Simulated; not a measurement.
Relaxations of different proposals for one formula. Au2Cl2. Multiplicity 1 throughout.

A. trans-bent
B. twisted
C. one intended bridge
D. two intended bridges, planar ring
E. linear
F. both ligands on one centre, atom Au1
G. cis-bent
H. two intended bridges, folded

Problem. From which guess does PBE0-D3(BJ)/def2-TZVP with def2 ECPs, restricted reach the lowest energy?

Solution. C and F and G (final structure: planar, 4 bonds (1 Au with 2 neighbours, 1 Au with 3 neighbours, 1 Cl with 1 neighbour, 1 Cl with 2 neighbours); Cs).

```tsv
	first stationary point	final structure	point group	ΔE (kcal/mol)
A	very flat minimum	network as at the start; a trans-bent chain Cl–Au–Au–Cl	C2h	15.8
B	very flat minimum	network as at the start; a trans-bent chain Cl–Au–Au–Cl	C2h	15.8
C	minimum	network as at the start; planar, 4 bonds (1 Au with 2 neighbours, 1 Au with 3 neighbours, 1 Cl with 1 neighbour, 1 Cl with 2 neighbours)	Cs	0.0
D	minimum	network as at the start; planar, 4 bonds (2 Au with 2 neighbours, 2 Cl with 2 neighbours)	D2h	11.6
E	no bound minimum reached	separated AuCl + AuCl (closest contact Au···Au 9.9 Å)	D∞h	37.3
F	first-order saddle (C2v; mode on Cl)	planar, 4 bonds (1 Au with 2 neighbours, 1 Au with 3 neighbours, 1 Cl with 1 neighbour, 1 Cl with 2 neighbours)	Cs	0.0
G	saddle of order 2 (C2v; mode on Cl)	planar, 4 bonds (1 Au with 2 neighbours, 1 Au with 3 neighbours, 1 Cl with 1 neighbour, 1 Cl with 2 neighbours)	Cs	0.0
H	minimum	planar, 4 bonds (2 Au with 2 neighbours, 2 Cl with 2 neighbours)	D2h	11.6
```

A symmetric start tends to keep its symmetry and may stop on a saddle point; such points were followed down their imaginary modes. ΔE is the electronic energy of the final structure above the lowest one found. Bonds are judged by distance (1.2 times the sum of covalent radii, 1.32 for bridging hydrogen, 1.5 where pieces are held stiffly; atoms across a flat four-ring of two O, N, S or halogen bridges, and doubly bridged s-block atoms, are not joined). These are local relaxations, not a global search.
Spin–orbit coupling is left out, which matters for heavy atoms.
E: Distances between the pieces and their soft modes are only loosely converged.
